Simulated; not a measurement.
Values are calculated unless marked as measured or tabulated.
The astatine ion At53+, configuration [Ar] 3d10 4s2 4p2. Code: a radial shooting solver on a logarithmic mesh with Libxc functionals. Model: scalar-relativistic Kohn-Sham, LDA (Slater exchange, Perdew-Wang correlation), spin-polarised, spherical densities, point nucleus; open shells are filled with parallel spins first (spin-orbit coupling, left out, can overturn this in heavy ions).

Normalised radial functions P(r) = r R(r), r in bohr:

```
   r/bohr * 3p down, o 3d up, + 4s down (the largest magnitude, 2.69, reaches the edge; | marks zero, & curves that meet)
0.0008493                             & +
 0.001208                             &  +
 0.001731                             &   +
 0.002461                             o*   +
 0.003528                             o*   +
 0.005016                             o *   +
  0.00719                             o   * +
  0.01022                             o    +*
  0.01465                             |o+      *
  0.02083                           + | o          *
  0.02986                      +      |   o           *
  0.04246                    +        |        o     *
  0.06086                        +    |     *         o
  0.08654                   *         |     +                o
    0.124    *                        |            +             o
   0.1764   *                         |   +                 o
   0.2528             + *             |           o
   0.3595         +               *   |  o
   0.5152                     +       &
   0.7326                            +&
     1.05                             &
```

3p down: eigenvalue -6286.0 eV, 1 radial node at r = 0.0711 bohr, <r> = 0.165 bohr, 90 % of the charge inside 0.246 bohr. 3d up: eigenvalue -5597.8 eV, 0 radial nodes, <r> = 0.149 bohr, 90 % of the charge inside 0.229 bohr. 4s down: eigenvalue -3415.0 eV, 3 radial nodes at r = 0.0177, 0.0719, 0.189 bohr, <r> = 0.323 bohr, 90 % of the charge inside 0.457 bohr.

Run time: the run behind this took 0.36 s on one thread (processor not recorded).
